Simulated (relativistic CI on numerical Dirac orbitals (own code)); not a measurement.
**Bk LXXXI: q coefficients and field-shift factors**

Calculated at this level of theory: Dirac-Coulomb-Breit CI, separate exchange-only KLI orbitals for each configuration, derivatives by finite differences, unscaled Slater integrals, QED left out (own radial code, finite nucleus).

CI space (outside the closed core [Ne]): 3s2 3p5, 3s2 3p4 3d, 3s 3p6, 3s2 3p3 3d2, 3s 3p5 3d, 3p5 3d2, 3s 3p4 3d2, 3p6 3d. Levels of other configurations are missing.

With x = (α/α₀)² − 1 an excitation energy changes as ω = ω₀ + qx; K = 2q/ω₀ is the relative enhancement. Terms are leading LS components, so labels can repeat. The field-shift factor is F = δν/δ⟨r²⟩ for the transition from the lowest level.

Lowest level 3s2 3p5 2P°_3/2.

| Level | ω₀ (cm⁻¹) | q (cm⁻¹) | K | F (GHz/fm²) |
| --- | --- | --- | --- | --- |
| 3s2 3p4 3d 2D_3/2 | 2756244 | 275200 | 0.2 | 145 |
| 3s2 3p4 3d 4D_5/2 | 2836086 | 275900 | 0.195 | 151 |
| 3s2 3p4 3d 4P_1/2 | 2845987 | 284000 | 0.2 | 117 |
| 3s2 3p4 3d 2F_7/2 | 2852303 | 249000 | 0.175 | 156 |
| 3s2 3p4 3d 2D_3/2 | 3104475 | 287500 | 0.185 | 164 |
| 3s2 3p4 3d 2F_7/2 | 4991954 | 2.577e+06 | 1.03 | 369 |
| 3s2 3p4 3d 4F_9/2 | 5011049 | 2.565e+06 | 1.02 | 386 |
| 3s2 3p4 3d 2P_1/2 | 5122854 | 2.616e+06 | 1.02 | 255 |
| 3s2 3p4 3d 2D_5/2 | 5356497 | 2.606e+06 | 0.973 | 375 |
| 3s2 3p4 3d 2P_3/2 | 5442663 | 2.617e+06 | 0.962 | 379 |
| 3s2 3p4 3d 2D_5/2 | 5494796 | 2.619e+06 | 0.953 | 350 |
| 3s2 3p3 3d2 4F°_3/2 | 5657779 | 569900 | 0.201 | 350 |
| 3s2 3p3 3d2 2F°_5/2 | 5734235 | 570200 | 0.199 | 336 |

At this charge energies of transitions that change n are usually good to better than 1 %, and those within a shell (Δn = 0) to a few per cent.
